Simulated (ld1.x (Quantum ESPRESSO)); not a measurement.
# Configuration tests for Mg (ultrasoft)

ld1.x (Quantum ESPRESSO) 7.5 input, shortened:

```
&input
   title='Mg', zed=12., rel=0, dft='PZ', iswitch=3,
   config='[Ne] 3s1.5 3p0'
 /
 &inputp
   pseudotype=3, tm=.true., lloc=-1, rcloc=1.00,
   nlcc=.true.,
   which_augfun='PSQ', rmatch_augfun_nc=.true.
 /
4
2S  1  0   2.00   0.00  0.95  1.10  0.0
3S  2  0   1.50   0.00  0.95  1.10  0.0
2P  2  1   6.00   0.00  1.25  1.70  0.0
3P  3  1   0.00   0.00  1.25  1.70  0.0
 &test
   configts(1)='2s2 2p6 3s1.5 3p0'
 /
```

Energies are relative to the spin-unpolarised reference configuration 2s2 2p6 3s1.5 3p0; without spin polarisation the order of configurations can differ from experiment. Spin-polarised rows fill each open shell by Hund’s rule, majority spin first. Not all tests gave a result: 1 of 9 tests not solved or not reliable. Left out of the table: 2s2 2p6 3s0 3p1 (solver errors, printed error -2.8 eV).

Its overlap operator is not positive definite in a basis up to 400 Ry (lowest eigenvalue s -0.21), so the file is unfit for use: the generalised eigenproblem breaks down once the basis is large enough, and its test numbers describe a broken file.

| valence configuration | charge | ΔE all-electron (eV) | error AE − PS (meV) |
| --- | --- | --- | --- |
| 2s2 2p6 3s2 3p0 | 0 | -3.187 | 0.0 |
| 2s2 2p6 3s1 3p0 | +1 | 4.874 | -0.1 |
| 2s2 2p6 3s0 3p0 | +2 | 19.898 | -0.9 |
| 2s2 2p5 3s2 3p0 | +1 | 55.502 | +160 |
| 2s2 2p6 3s0 3p2 | 0 | 4.046 | +0.5 |
| 2s1 2p6 3s2 3p0 | +1 | 87.415 | -312 |
| 2s2 2p6 3s1.5 3p0 (spin-polarised) | +0.5 | -0.057 | 0.0 |
| 2s2 2p6 3s1 3p0 (spin-polarised) | +1 | 4.554 | -0.1 |

The ghost test of this file was not conclusive.

The calculation behind this needed 2.4 s (wall time) on one thread (processor not recorded).
